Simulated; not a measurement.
Problem. The seaborgium ion Sg9+ is in [Hg] 5f12 6p5. All-electron calculation, scalar-relativistic Kohn-Sham, PBE, spin-polarised, spherical densities, finite nucleus; Fermi nuclear charge, rms radius of each element as measured or else 0.836 A^(1/3) + 0.57 fm. Program: a radial shooting solver on a logarithmic mesh with Libxc functionals. Open shells are filled with parallel spins first. One electron is removed from 5d, 6s, 6p, 5f in turn, with full relaxation. Which removal costs least, and what does each cost?

Solution. 6p 169.54 eV; 5f 174.02 eV; 6s 227.82 eV; 5d 342.21 eV. The 6p electron leaves first.

Run times: 5 timed runs behind this took 0.34 to 0.35 s of wall time each (median 0.34 s), on one thread (processor not recorded).
